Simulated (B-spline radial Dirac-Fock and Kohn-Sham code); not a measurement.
## Relativistic shifts of the levels of Th²⁷⁺

System: thorium as Th²⁷⁺ in the configuration 1s2 2s2 2p6 3s2 3p6 3d10 4s2 4p6 4d10 4f14 5s2 5p1.

Both columns are ΔSCF binding energies of the configuration average from an atomic code on a B-spline grid: non-relativistic Hartree-Fock with a point nucleus, and Dirac-Fock with a finite nucleus and the Coulomb interaction alone, averaged over the two j levels with weights 2j+1.

```
shell  Hartree-Fock (eV)  Dirac-Fock (eV)  shift (eV)  shift (%)
   1s            97277.0         111081.5   +13804.52     +14.19
   2s            17512.8          21315.0    +3802.26     +21.71
   2p            16929.6          18242.7    +1313.12      +7.76
   3s             4950.3           5933.7     +983.42     +19.87
   3p             4667.2           5050.0     +382.82      +8.20
   3d             4146.0           4128.2      -17.82      -0.43
   4s             1763.4           2037.6     +274.21     +15.55
   4p             1631.5           1737.5     +106.06      +6.50
   4d             1389.9           1388.4       -1.50      -0.11
   4f             1057.3           1032.3      -25.01      -2.36
   5s              826.6            911.5      +84.89     +10.27
   5p              777.3            810.5      +33.14      +4.26
```

Relativity binds 1s, 2s, 2p, 3s, 3p, 4s, 4p, 5s, 5p more strongly, among those listed most of all 2s in relative terms, and 3d, 4d, 4f more weakly, because the contracted s and p shells screen the nucleus better.

Values without a named source are computed, but for edge energies of neutral atoms, which are taken from tables.
